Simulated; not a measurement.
Correlation energies from several functionals, in hartree. Species: Be [He] 2s2; In3+ [Kr] 4d10. Method: non-relativistic Kohn-Sham, PBE, spin-polarised, spherical densities, point nucleus; computed with a radial shooting solver on a logarithmic mesh with Libxc functionals. Every spin shell is full or empty, so the densities are truly spherical. Functionals are evaluated on that one density, not self-consistently.

functional         Be     In3+
PW92         -0.22437  -4.5284
VWN5         -0.22511  -4.5485
Wigner       -0.18369  -2.4850
Chachiyo     -0.21918  -4.4700
LYP         -0.095138  -2.3859
P86         -0.093238  -2.8488
PW91        -0.094175  -2.7256
AM05         -0.19651  -4.2215
OP (B88)    -0.099795  -2.3332
TPSS        -0.086894  -2.5231
revTPSS     -0.092460  -2.5503
SCAN        -0.083414  -2.4975
r2SCAN      -0.083600  -2.5108
Tao-Mo      -0.064375  -2.4362

Time and hardware: of two timed runs behind this, the shorter took 0.13 s of wall time and the longer 0.29 s, on one thread (processor not recorded).
